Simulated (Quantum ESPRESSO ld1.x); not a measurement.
Sb IV, 48 electrons, occupied as [Kr] 4d10 5s2.

Method: scalar-relativistic Kohn-Sham, LDA (Slater exchange, Perdew-Zunger correlation), spin-polarised, spherical densities, point nucleus; computed with ld1.x of Quantum ESPRESSO 7.5.

Energy parts (eV):
| part | energy |
|---|---|
| total | -176170.49 |
| kinetic | 184214.81 |
| electron-nucleus | -424811.87 |
| Hartree | 68882.10 |
| exchange-correlation | -4455.53 |

Orbitals (lengths in bohr, moments of r in powers of bohr; r(max) is where P^2 peaks):
orbital	occ.	eigenvalue (eV)	<r>	r(max)	<r^2>
1s	2	-30301.007	0.02845	0.018	0.001096
2s	2	-4637.180	0.1227	0.103	0.01776
2p	6	-4168.559	0.1072	0.083	0.01402
3s	2	-932.557	0.3311	0.300	0.1253
3p	6	-779.778	0.3291	0.293	0.1257
3d	10	-545.938	0.3056	0.244	0.1108
4s	2	-178.110	0.7903	0.723	0.7067
4p	6	-131.187	0.8514	0.759	0.8278
4d	10	-62.943	1.021	0.849	1.227
5s	2	-39.398	2.013	1.80	4.538
5p	0	-29.261	2.340	2.08	6.146
6s	0	-15.468	4.231	4.04	19.97

The highest occupied level is 5s at -39.398 eV. For comparison, the ionisation energy in NIST's Atomic Spectra Database is 43.80 eV (measured). In exact Kohn-Sham theory the highest level is minus the ionisation energy, but local and semilocal functionals leave it too shallow, through self-interaction and a potential that decays too fast; potentials with the right tail come closer.

The calculation behind this took 0.88 s on one thread (processor not recorded).
